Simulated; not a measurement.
Results of a calculation; reference values are marked as such.
The californium ion Cf2+ inside a hard spherical wall (all orbitals vanish at R), configuration held at [Rn] 5f10 and not refilled when levels cross. Code: a radial shooting solver on a logarithmic mesh with Libxc functionals. Model: scalar-relativistic Kohn-Sham, PBE, spin-polarised, spherical densities, finite nucleus; open shells are filled with parallel spins first (spin-orbit coupling, left out, can overturn this in heavy ions); Fermi nuclear charge, rms radius 5.84 fm (estimated from 0.836 A^(1/3) + 0.57 fm). Eigenvalues in eV for spin up, with the zero of energy where the potential of the charges vanishes at infinity; a dash marks a level that is unbound or too diffuse for the functional's potential to be trusted. A positive occupied level is held by the wall or, in an anion where self-interaction has pushed it up, behind a barrier. The pressure on the wall is -dE/dV.

R (bohr) = free: E (hartree) -32912.3406; kinetic (hartree) 39783.435; e(5d) -141.70; e(6s) -71.373; e(6p) -39.116; e(5f) -19.316; e(7s, empty) -15.508; e(6d, empty) -13.382; pressure (GPa) 0
R (bohr) = 15: E (hartree) -32912.3406; kinetic (hartree) 39783.435; e(5d) -141.70; e(6s) -71.373; e(6p) -39.116; e(5f) -19.316; e(7s, empty) -15.508; e(6d, empty) -13.382; pressure (GPa) < 0.0001
R (bohr) = 8: E (hartree) -32912.3406; kinetic (hartree) 39783.435; e(5d) -141.70; e(6s) -71.371; e(6p) -39.115; e(5f) -19.314; e(7s, empty) -15.484; e(6d, empty) -13.370; pressure (GPa) 0.000978
R (bohr) = 6: E (hartree) -32912.3398; kinetic (hartree) 39783.443; e(5d) -141.65; e(6s) -71.331; e(6p) -39.081; e(5f) -19.271; e(7s, empty) -15.021; e(6d, empty) -13.165; pressure (GPa) 0.112
R (bohr) = 5: E (hartree) -32912.3335; kinetic (hartree) 39783.501; e(5d) -141.42; e(6s) -71.144; e(6p) -38.916; e(5f) -19.061; e(7s, empty) -13.560; e(6d, empty) -12.516; pressure (GPa) 1.49
R (bohr) = 4: E (hartree) -32912.2688; kinetic (hartree) 39784.024; e(5d) -140.12; e(6s) -70.107; e(6p) -37.936; e(5f) -17.879; e(7s, empty) -7.856; e(6d, empty) -9.920; pressure (GPa) 25.0
R (bohr) = 3: E (hartree) -32911.5111; kinetic (hartree) 39788.886; e(5d) -132.94; e(6s) -64.447; e(6p) -31.631; e(5f) -11.229; e(7s, empty) 17.464; e(6d, empty) 1.993; pressure (GPa) 543

Run times: 7 timed runs behind this needed 0.32 to 0.39 s of wall time each (median 0.36 s), on one thread (processor not recorded).
